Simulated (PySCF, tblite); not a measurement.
Isomers of C5H7FOS. Method: GFN2-xTB as coded in tblite; computed harmonic values from a numerical Hessian at the method's own geometry, unscaled. Against measured fundamentals such values can be off by several per cent, at times by over 20. One conformer each.

Electronic energies: PBE0/pcSseg-1 single points on the GFN2-xTB geometries (PySCF, gas phase).

```json
{"SMILES": "CCC(=O)[C@@H]1S[C@H]1F", "electronic energy, lowest = 0 (kJ/mol)": "59.3"}
{"SMILES": "O=[S@]1C=C(CF)CC1", "electronic energy, lowest = 0 (kJ/mol)": "198.6"}
{"SMILES": "O=C1CS[C@H](CF)C1", "electronic energy, lowest = 0 (kJ/mol)": "0.0"}
{"SMILES": "C=COC(=C)SCF", "electronic energy, lowest = 0 (kJ/mol)": "204.9"}
{"SMILES": "COCSC1=C(F)C1", "electronic energy, lowest = 0 (kJ/mol)": "333.2"}
```

How do GFN2-xTB zero-point energies change the relative energies?

```tsv
SMILES	ZPE (kJ/mol)	of it from modes above 1550 cm⁻¹	electronic (kJ/mol)	with ZPE, lowest = 0 (kJ/mol)	lowest mode (cm⁻¹)	rings
O=C1CS[C@H](CF)C1	292.1	135.3	0.0	0.0	59	1
CCC(=O)[C@@H]1S[C@H]1F	288.9	137.0	59.3	56.1	33	1
O=[S@]1C=C(CF)CC1	290.6	135.6	198.6	197.1	63	1
C=COC(=C)SCF	282.1	149.4	204.9	194.8	31	0
COCSC1=C(F)C1	284.6	136.2	333.2	325.7	29	1
```

The zero-point energies span 10.0 kJ/mol, from `C=COC(=C)SCF` to `O=C1CS[C@H](CF)C1`. The lowest isomer stays, but the order above it changes.

And how do the electronic energies of GFN2-xTB itself compare?

`O=C1CS[C@H](CF)C1` 0.0; `CCC(=O)[C@@H]1S[C@H]1F` 71.6; `O=[S@]1C=C(CF)CC1` 89.4; `C=COC(=C)SCF` 167.8; `COCSC1=C(F)C1` 281.0 kJ/mol, lowest = 0. Against the energies above, taken from the same isomer `O=C1CS[C@H](CF)C1`, the largest difference is 109.2 kJ/mol.

What do entropy and thermal enthalpy add at 298.15 K and 1 bar (rigid rotor, harmonic oscillator, one conformer each)?

```json
{"SMILES": "O=C1CS[C@H](CF)C1", "point group": "C1", "symmetry number": "1", "S (J/(mol K))": "374.4", "H − H(0) (kJ/mol)": "23.49", "ZPE + H − H(0) − TS (kJ/mol)": "204.0"}
{"SMILES": "CCC(=O)[C@@H]1S[C@H]1F", "point group": "C1", "symmetry number": "1", "S (J/(mol K))": "400.9", "H − H(0) (kJ/mol)": "26.19", "ZPE + H − H(0) − TS (kJ/mol)": "195.5"}
{"SMILES": "O=[S@]1C=C(CF)CC1", "point group": "C1", "symmetry number": "1", "S (J/(mol K))": "378.2", "H − H(0) (kJ/mol)": "24.09", "ZPE + H − H(0) − TS (kJ/mol)": "201.9"}
{"SMILES": "C=COC(=C)SCF", "point group": "C1", "symmetry number": "1", "S (J/(mol K))": "406.7", "H − H(0) (kJ/mol)": "27.31", "ZPE + H − H(0) − TS (kJ/mol)": "188.1"}
{"SMILES": "COCSC1=C(F)C1", "point group": "C1", "symmetry number": "1", "S (J/(mol K))": "417.0", "H − H(0) (kJ/mol)": "27.96", "ZPE + H − H(0) − TS (kJ/mol)": "188.2"}
```

Wall times with 15 atoms in the input, where recorded: PBE0/pcSseg-1 NMR shielding in PySCF (5 runs), 22 to 48 s each. They ran on one thread of Arm Neoverse V1 or Arm Neoverse V2 (where recorded). Some hosts were shared, so the times are rough.
